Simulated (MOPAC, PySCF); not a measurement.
C3H4O, SMILES `C1C=CO1`, neutral singlet in the gas phase.

Z-matrix (Å, degrees):
```
C
C 1 1.3340
H 1 1.0743 2 137.12
H 2 1.0802 1 139.99 3 0.00
O 2 1.3852 4 120.94 1 180.00
C 5 1.4795 2 86.30 4 -180.00
H 6 1.0899 5 110.08 2 118.55
H 6 1.0899 7 111.18 5 -122.25
```
Charge 0, multiplicity 1.

All levels are single points at this geometry (B3LYP-D3(BJ)/def2-TZVP); Pople sets use spherical d functions. Orbital energies aren't observables, and empty levels follow the basis.

B3LYP-D3(BJ)/def2-TZVP in PySCF gives HOMO (eV) = -6.42.

Problem. Estimate the HOMO (eV) from each of these levels: PBE-D3(BJ)/def2-TZVP in PySCF; B3LYP/3-21G in PySCF; B3LYP/6-31G* in PySCF; PBE/6-31G* in PySCF; SVWN5/6-31G* in PySCF; HF/STO-3G in PySCF; AM1 in MOPAC; PM7 in MOPAC.

Solution. 
```
level                          HOMO (eV)
-----------------------------  ---------
PBE-D3(BJ)/def2-TZVP in PySCF      -5.39
B3LYP/3-21G in PySCF               -5.99
B3LYP/6-31G* in PySCF              -6.01
PBE/6-31G* in PySCF                -4.94
SVWN5/6-31G* in PySCF              -5.09
HF/STO-3G in PySCF                 -7.44
AM1 in MOPAC                       -9.75
PM7 in MOPAC                       -9.73
```
